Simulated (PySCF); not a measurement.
Al2(mu-Br)2(H)4 (Al2Br2H4), SMILES [Br][AlH2].[AlH2][Br] (of the two monomers; the molecule is their bridged dimer), neutral, multiplicity 1.

Geometry optimised at PBE-D3(BJ)/def2-SVP. The isomer is the one that the SMILES or the coordinates give; other isomers of the formula were not compared.

These are PBE-D3(BJ)/def2-SVP in PySCF values and carry that method's errors.

Frequencies are harmonic and unscaled.

Problem. List the normal modes with their intensities. (The exact figures need the calculation; the answer reports its results.)

Solution. 
```
mode  ν (cm⁻¹)  IR (km/mol)  moving atoms (share of kinetic energy)
----  --------  -----------  --------------------------------------
1           15          0.1                Al 59 %, Br 25 %, H 17 %
2          126          0.0                        Br 79 %, Al 19 %
3          214          0.0                        Al 75 %, Br 24 %
4          275         89.9                        Al 70 %, Br 27 %
5          289         26.5                 Al 65 %, Br 27 %, H 9 %
6          289          0.0                        Al 74 %, Br 21 %
7          412          0.0                                  H 98 %
8          428          0.0                                 H 100 %
9          428          0.0                         H 89 %, Al 11 %
10         442         61.5                         H 87 %, Al 11 %
11         578          0.0                                  H 96 %
12         675        490.5                         H 90 %, Al 10 %
13         701        604.9                                  H 96 %
14         719          0.1                                  H 95 %
15        1904        182.1                                  H 99 %
16        1908          0.0                                  H 99 %
17        1929          0.1                                  H 94 %
18        1931        342.9                                  H 94 %
```
